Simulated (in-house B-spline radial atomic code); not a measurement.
## Binding energies in the seaborgium ion Sg⁺

NIST's tabulated ground configuration is [Rn] 5f14 6d3 7s2; each binding energy is the energy of the ion with one electron taken from that subshell, relaxed, less that of the parent. Level of theory: Dirac-Kohn-Sham PBE0, spherical fractional occupations, Fermi nucleus of rms radius 5.96664 fm; calculated with a B-spline radial code for spherical atoms. Energies include first-order Breit, QED and recoil terms.

Caution: exact exchange at fractional occupations of open shells leaves self-interaction of up to several eV.

```
subshell  X-ray name  binding energy (eV)   -ε (eV)  relaxation (eV)
      1s           K               165144  165370.2           -870.1
      2s          L1              32763.6   32784.7           -161.8
   2p1/2          L2              31868.8   31831.9           -221.7
   2p3/2          L3              23933.5   23859.6           -164.3
      3s          M1               8675.2    8671.0            -44.8
   3p1/2          M2               8227.5    8218.5            -50.0
   3p3/2          M3               6336.4    6311.7            -44.1
   3d3/2          M4               5647.2    5606.8            -54.7
   3d5/2          M5               5303.1    5259.7            -53.2
      4s          N1                 2419    2411.6            -18.1
   4p1/2          N2               2203.4    2195.4            -18.4
   4p3/2          N3               1676.7    1663.0            -17.9
   4d3/2          N4                 1341    1325.1            -18.5
   4d5/2          N5               1251.4    1234.2            -18.6
   4f5/2          N6                809.7     789.5            -20.3
   4f7/2          N7                784.3     763.5            -20.4
      5s          O1                602.9     596.7             -9.0
   5p1/2          O2                509.5     503.2             -8.9
   5p3/2          O3                366.8     358.5             -9.2
   5d3/2          O4                230.1     221.7             -8.8
   5d5/2          O5                209.4     200.6             -8.9
      6s          P1                  109     103.6             -5.9
   6p1/2          P2                77.82     72.61            -5.63
   6p3/2          P3                52.21     46.75            -5.55
   5f5/2           -                52.08     44.10            -7.77
   5f7/2           -                48.44     40.34            -7.82
      7s           -                18.25     15.07            -3.24
      6d           -                15.95     11.44            -4.49
```

Relaxation = -ε minus the binding energy without Breit, QED and recoil terms. With a density functional, K lines can miss by some tenths of a per cent, more in light atoms.

Emission lines follow as differences of binding energies, with λ = 12398.42 eV·Å / E:

| line | holes | energy (eV) | wavelength (Å) |
| --- | --- | --- | --- |
| K-L3 | 1s → 2p3/2 | 141211.0 | 0.087801 |
| K-L2 | 1s → 2p1/2 | 133275.7 | 0.093028 |
| K-M3 | 1s → 3p3/2 | 158808.1 | 0.078072 |
| L3-M5 | 2p3/2 → 3d5/2 | 18630.4 | 0.66549 |
| L2-M4 | 2p1/2 → 3d3/2 | 26221.6 | 0.47283 |
| L1-M3 | 2s → 3p3/2 | 26427.2 | 0.46915 |
| L3-M1 | 2p3/2 → 3s | 15258.3 | 0.81257 |
| L2-N4 | 2p1/2 → 4d3/2 | 30527.8 | 0.40614 |
| M5-N7 | 3d5/2 → 4f7/2 | 4518.8 | 2.7437 |
| M4-N6 | 3d3/2 → 4f5/2 | 4837.5 | 2.563 |

Problem. What screening constant σ does Moseley's law, E = (3/4)·13.6057 eV·(Z - σ)², need for K-L3?

Solution. σ = -11.64.

Moseley's non-relativistic formula needs a falling, then negative, screening constant for heavy elements, because relativity binds the 1s electron more strongly than the formula allows.

Problem. What does it cost to remove both a 2s and a 3p3/2 electron?

Solution. 39248 eV, which is 147.8 eV more than the two single binding energies together.

Problem. What does it cost to remove both a 5f5/2 and a 6p3/2 electron?

Solution. 118.47 eV, which is 14.18 eV more than the two single binding energies together.

Problem. What does it cost to remove both a 3d3/2 and a 4d5/2 electron?

Solution. 6952.2 eV, which is 53.65 eV more than the two single binding energies together.

Time and hardware: 41 timed runs behind this needed 1.5 to 2 s of wall time each (median 1.7 s), on one thread (processor not recorded).
